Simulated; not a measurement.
Consider the ligand exchange at the Sc–N bond: `[CH3][Sc]([NH2])[Cl]` + `O[SiH3]` → `[CH3][Sc]([Cl])[O][SiH3]` + NH₃.

Program: an electronic-structure code. Geometries: PBE0-D4/def2-TZVP. ΔE: electronic, gas phase. CCSD(T)/CBS adds triple-zeta CCSD(T) − MP2 to the extrapolated MP2 energy (def2 sets, frozen cores). This one scheme is used for every species. DFT in def2-TZVPP. For Sc outer-core shells are correlated without core-valence functions, which leaves a few kJ/mol of doubt a bond. Scalar relativity is left out up to krypton. Each species was taken in one conformer, which may not be the lowest.

Q: Is it downhill or uphill in electronic energy at CCSD(T)/CBS, and by how much? (Estimate.)

A: the program gave: Downhill: ΔE = -101.0 kJ/mol.

Q: What do these levels give: PBE-QIDH, MP2/def2-SVP, CCSD(T)/def2-SVP, MP2/def2-TZVPP, HF/CBS(def2), CCSD/CBS(def2)? (Estimate.)

A: Computed: PBE-QIDH -97.7, MP2/def2-SVP -119.4, CCSD(T)/def2-SVP -118.7, MP2/def2-TZVPP -100.2, HF/CBS(def2) -105.8, CCSD/CBS(def2) -101.6 kJ/mol.

Largest T1 diagnostic among the species: 0.014.

Leaving LDA and LC-ωPBE aside and taking each functional with its dispersion term where it has one, the values, not all of them listed here, spread over 11.9 kJ/mol, from BHLYP-D4 to revPBE-D4. From BLYP to BHLYP (50 % exact exchange), in def2-TZVPP and without D4, ΔE moves by −7.3 kJ/mol. In def2-TZVPP, CCSD(T) changes the Hartree–Fock value by +4.5 kJ/mol (the triples alone add +0.5 kJ/mol) and MP2 changes it by +4.0 kJ/mol.

Wall-clock times of runs on species here (4 to 11 atoms): CCSD(T)/def2-SVP single point (4 runs), 0.4 to 5.5 s each on 2 to 4 threads, plus one NVIDIA H100 GPU for one of the runs; PBE0-D4/def2-TZVP vibrational analysis (4 runs), 7.5 s to 2.2 min each on 2 to 4 threads, plus one NVIDIA H100 GPU for one of the runs. They ran on AMD EPYC 7R13 or Arm Neoverse V1 (where recorded). Some hosts and some GPUs were shared with other jobs. The program was a development build.
